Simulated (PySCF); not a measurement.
First SCF of a structure search on singlet [LrH2]+, at a hand-made linear geometry. PySCF input:

```python
from pyscf import gto, scf, dft
mol = gto.M(atom='''
Lr     0.000000     0.000000     0.000000
H      0.000000     0.000000     1.891400
H      0.000000     0.000000    -1.891400''',
    basis={'Lr': 'Stuttgart RSC 1997', 'H': 'def2-TZVP'},
    ecp={'Lr': 'Stuttgart RSC 1997'},
    charge=1, spin=0)
mf = dft.RKS(mol, xc='PBE0')
mf.grids.atom_grid = (50, 194)
aux = {'Lr': 'AutoAux', 'H': 'def2-universal-JKFIT'}  # AutoAux: made from the orbital basis by basis_set_exchange (get_aux=1)
mf = mf.density_fit(auxbasis=aux)
mf.conv_tol = 1e-08
mf.diis_space = 10
mf.max_cycle = 60
mf.verbose = 4
# dm0: spherical densities of the free atoms in this basis, scaled to the electron count
mf.kernel(dm0)
```

Excerpt of the output (cycles and frontier levels):

```
init E= -1005.40467320178
  HOMO = -0.654812894426403  LUMO = -0.581639703378798  gap/eV = 1.99114
cycle= 1 E= -1004.56729664293  delta_E= 0.837  |g|= 12.1  |ddm|=  5.1
cycle= 2 E= -894.52476776292  delta_E=  110  |g|= 30.9  |ddm|= 15.9
cycle= 3 E= -1003.99840086288  delta_E= -109  |g|= 7.76  |ddm|= 15.4
  HOMO = -0.590338236139836  LUMO = -0.373628188819861  gap/eV = 5.89698
cycle= 4 E= -1009.2906985628  delta_E= -5.29  |g|= 0.507  |ddm|= 4.71
  HOMO = -0.345602432445103  LUMO = -0.329464816452497  gap/eV = 0.43913
cycle= 5 E= -1009.38506412903  delta_E= -0.0944  |g|= 0.208  |ddm|= 1.39
  HOMO = -0.434464719622113  LUMO = -0.339840936406922  gap/eV = 2.57484
cycle= 6 E= -1009.39914591405  delta_E= -0.0141  |g|= 0.0919  |ddm|= 0.413
  HOMO = -0.433648906181009  LUMO = -0.341345717742215  gap/eV = 2.51170
cycle= 7 E= -1009.39964600768  delta_E= -0.0005  |g|= 0.0156  |ddm|= 0.0762
  HOMO = -0.434595472808258  LUMO = -0.341625507430887  gap/eV = 2.52984
cycle= 8 E= -1009.39966257419  delta_E= -1.66e-05  |g|= 0.00107  |ddm|= 0.0182
  HOMO = -0.434630404545672  LUMO = -0.341644778400475  gap/eV = 2.53027
cycle= 9 E= -1009.39966263919  delta_E= -6.5e-08  |g|= 0.00057  |ddm|= 0.000852
  HOMO = -0.434625217589264  LUMO = -0.341613936961416  gap/eV = 2.53097
cycle= 10 E= -1009.39966265717  delta_E= -1.8e-08  |g|= 4.74e-05  |ddm|= 0.000382
  HOMO = -0.434629177574816  LUMO = -0.341616169425933  gap/eV = 2.53101
cycle= 11 E= -1009.39966265727  delta_E= -1e-10  |g|= 1.21e-05  |ddm|= 2.78e-05
  HOMO = -0.434628415001406  LUMO = -0.341615518823918  gap/eV = 2.53101
Extra cycle  E= -1009.39966265721  delta_E= 6e-11  |g|= 4.39e-05  |ddm|= 1.68e-05
converged SCF energy = -1009.39966265721
```

No lower solution of this spin was found from smeared starts or by a stability analysis within the restricted form, which does not test spin polarisation.

With an element this heavy the missing spin–orbit coupling can shift these numbers.

The search for the lowest solution, 3 starts and the stability check together, took 12 s on 2 threads of a shared Arm Neoverse V2 host, with 99 basis functions; the process peaked at 0.44 GiB.
